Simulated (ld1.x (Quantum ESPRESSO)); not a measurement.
Building the PAW potential for Cu (Z = 29) (PBE, fully relativistic).

copper (Cu), PAW, made with ld1.x (Quantum ESPRESSO) 7.5 (PBE, fully relativistic). Core [Ne] 3s2, reference 3p6 3d10 4s0.75 4p0 (charge +0.25). Waves: 4s (bound): rcut 1.65, rcutus 1.80 bohr; 4s channel at 0.55 Ry: rcut 1.65, rcutus 1.80 bohr; 3p (bound): rc 1.05 bohr; 4p (bound, empty): rc 1.05 bohr; 3d (bound): rcut 1.05, rcutus 1.35 bohr; 3d channel at -0.2 Ry: rcut 1.05, rcutus 1.35 bohr. Local part: all-electron potential smoothed inside 1.50 bohr (lloc = -1). Core correction: Bessel-smoothed model core, default radius (core density twice the valence density). Augmentation charge: PSQ, inside the norm-conserving radii.

Open shells are filled in proportion to 2j + 1 (rel_dist='average').

All-electron outer shells of the reference configuration (PBE, scalar-relativistic, ld1.x):

```csv
shell,level (eV),outermost node (bohr),outermost maximum (bohr)
2p,-918.91,–,0.16
3s,-116.68,0.29,0.61
3p,-74.13,0.26,0.62
3d,-7.02,–,0.60
4s,-6.31,0.89,2.24
4p,-1.99,0.97,3.30
```

Problem. Does the generator finish with these settings?

Solution. No. ld1.x (Quantum ESPRESSO) 7.5 stopped with "invmat: error in DGETRF": a PAW channel has rcut = rcutus, so it is not pseudised and its block of the matrix B = ⟨φ|χ⟩ is zero.

Time and hardware: the run behind this lasted 0.13 s of wall time on one thread (processor not recorded).
